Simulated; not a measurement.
Task: Coulomb parameter of the 6d shell of neutral rutherfordium in the model configuration [Rn] 5f14 6d0.5 7s2 7p1.5, as a second difference U = [E(n + 0.25) + E(n - 0.25) - 2 E(n)] / (0.25)^2 with all orbitals relaxed. "Bare": the charge of the atom changes with n. "Screened": the 7p shell takes up the change at fixed total charge, which measures U(6d,6d) + U(7p,7p) - 2 U(6d,7p). Calculated with a radial shooting solver on a logarithmic mesh with Libxc functionals: Dirac Kohn-Sham, BLYP, spin-unpolarised, spherical densities, finite nucleus; open shells are shared between the two j in proportion to 2j + 1; Fermi nuclear charge, rms radius 5.95 fm (estimated from 0.836 A^(1/3) + 0.57 fm). Estimate both.

Result: U(bare) = 6.865 eV, U(screened by 7p) = 1.232 eV. The step up makes a negative ion, whose loosely bound charge lowers the bare value.

Time and hardware: 5 timed runs behind this took 0.18 to 0.21 s of wall time each (median 0.19 s), on one thread (processor not recorded).
